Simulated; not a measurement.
Results of a calculation; reference values are marked as such.
Species: neutral livermorium. Configuration: [Rn] 5f14 6d10 7s2 7p4 (a chosen configuration; the ground configuration is not known).

Level of theory: Dirac Kohn-Sham, PBE, spin-unpolarised, spherical densities, point nucleus; open shells fill j = l - 1/2 first (a radial shooting solver on a logarithmic mesh with Libxc functionals).

Energy parts (eV):
part                       energy
total                 -1429022.34
kinetic                2220516.49
electron-nucleus      -4128717.39
Hartree                 499935.25
exchange-correlation    -20756.68

Orbitals (lengths in bohr, moments of r in powers of bohr; <r^-3> diverges for s and p1/2):
| orbital | occ. | eigenvalue (eV) | <r^-3> | <r^4> |
|---|---|---|---|---|
| 1s1/2 | 2 | -213582.9 | - | 4.739e-08 |
| 2s1/2 | 2 | -44241.05 | - | 5.529e-06 |
| 2p1/2 | 2 | -42836.60 | - | 2.864e-06 |
| 2p3/2 | 4 | -29386.08 | 85050 | 9.991e-06 |
| 3s1/2 | 2 | -11945.38 | - | 0.0002034 |
| 3p1/2 | 2 | -11338.61 | - | 0.0001647 |
| 3p3/2 | 4 | -8060.515 | 23540 | 0.0004042 |
| 3d3/2 | 4 | -7251.424 | 4275 | 0.0002410 |
| 3d5/2 | 6 | -6725.536 | 2749 | 0.0002991 |
| 4s1/2 | 2 | -3479.327 | - | 0.003822 |
| 4p1/2 | 2 | -3195.311 | - | 0.003695 |
| 4p3/2 | 4 | -2249.838 | 7022 | 0.007937 |
| 4d3/2 | 4 | -1852.948 | 1256 | 0.007411 |
| 4d5/2 | 6 | -1708.635 | 776.3 | 0.008823 |
| 4f5/2 | 6 | -1189.321 | 213.6 | 0.007007 |
| 4f7/2 | 8 | -1146.368 | 191.9 | 0.007595 |
| 5s1/2 | 2 | -940.9964 | - | 0.05399 |
| 5p1/2 | 2 | -815.1322 | - | 0.05887 |
| 5p3/2 | 4 | -537.4043 | 2058 | 0.1240 |
| 5d3/2 | 4 | -367.3325 | 337.0 | 0.1583 |
| 5d5/2 | 6 | -329.6076 | 203.8 | 0.1894 |
| 6s1/2 | 2 | -190.3743 | - | 0.8502 |
| 6p1/2 | 2 | -143.4618 | - | 1.101 |
| 5f5/2 | 6 | -126.5942 | 43.69 | 0.3499 |
| 5f7/2 | 8 | -118.0845 | 38.62 | 0.3846 |
| 6p3/2 | 4 | -80.0413 | 440.9 | 2.709 |
| 6d3/2 | 4 | -27.7977 | 51.17 | 7.122 |
| 6d5/2 | 6 | -22.2791 | 29.06 | 9.566 |
| 7s1/2 | 2 | -20.5824 | - | 27.94 |
| 7p1/2 | 2 | -9.7636 | - | 65.83 |
| 7p3/2 | 2 | -3.5569 | 33.29 | 342.3 |

The highest occupied level is 7p3/2 at -3.557 eV. Summed over all electrons, <r^2> = 95.92 bohr^2, which gives a Langevin (diamagnetic) susceptibility term of -76 x 10^-6 cm^3/mol.

The run behind this needed 0.28 s on one thread (processor not recorded).
